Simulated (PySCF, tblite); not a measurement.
C₂H₁₁GeNSi.
Numbering: `[CH3:1][C@@H:2]([GeH3:3])[NH:4][SiH3:5]` (hydrogens: H6, H7, H8 on C1; H9 on C2; H10, H11, H12 on Ge3; H13 on N4; H14, H15, H16 on Si5)

Jobs on this species (16 atoms, 76 electrons) with PySCF (density fitting) and tblite. Hardware of each: one thread of an Arm Neoverse N1, shared host. The host was shared with other jobs, so the times are rough.

```
level and settings                                                               work  basis functions  SCF cycles  wall time
          GFN2-xTB                                      Hessian by finite differences                –           –          –
   B3LYP/def2-SVPD  8 singlets by full TDDFT, 3 Tamm–Dancoff triplets, polarisability              210           ?          ?
          GFN2-xTB                                                  L-BFGS relaxation                –           –          –
     PBE0/pcSseg-1                            shieldings, charges and field gradients              171          11       50 s
```

Q: Fill in the missing figures.

A: 
- B3LYP/def2-SVPD; 8 singlets by full TDDFT, 3 Tamm–Dancoff triplets, polarisability: 71 s, 11 SCF cycles

C₅H₁₄AsGa.
SMILES with atom numbers: `[CH3:1][C@@H:2]1[CH2:3][C@H:4]([CH3:5])[AsH2+:6][GaH2-:7]1` (hydrogens: H8, H9, H10 on C1; H11 on C2; H12, H13 on C3; H14 on C4; H15, H16, H17 on C5; H18, H19 on As6; H20, H21 on Ga7)

Jobs on this species (21 atoms, 108 electrons) with PySCF (density fitting) and tblite. Hardware of each: one thread of an Arm Neoverse N1 (shared host). The host was shared with other jobs, so the times are rough.

```tsv
level and settings	work	basis functions	SCF cycles	wall time
GFN2-xTB	Hessian by finite differences	–	–	–
PBE0/pcSseg-1	shieldings, ring-centre shieldings, charges and field gradients	237	12	2.0 min
GFN2-xTB	L-BFGS relaxation	–	–	–
```

Task: Fill in the missing figures.

Result: 

Compound: C5H10F2OSi.
SMILES: `FC[C@@H]1O[C@H](F)[C@H]1C[SiH3]`

Jobs on this species (19 atoms, 80 electrons) with PySCF (density fitting) and tblite. Hardware of each: one thread, Arm Neoverse N1 (aarch64), on a shared host. Other jobs ran on the host; a repeat could differ by tens of per cent or more.

```csv
level and settings,work,basis functions,SCF cycles,wall time
PBE0/pcSseg-1,"shieldings, ring-centre shieldings, charges and field gradients",210,?,?
GFN2-xTB,Hessian by finite differences,–,–,–
GFN2-xTB,L-BFGS relaxation,–,–,–
```

Task: Fill in the missing figures.

Result: 
- PBE0/pcSseg-1; shieldings, ring-centre shieldings, charges and field gradients: 75 s, 14 SCF cycles
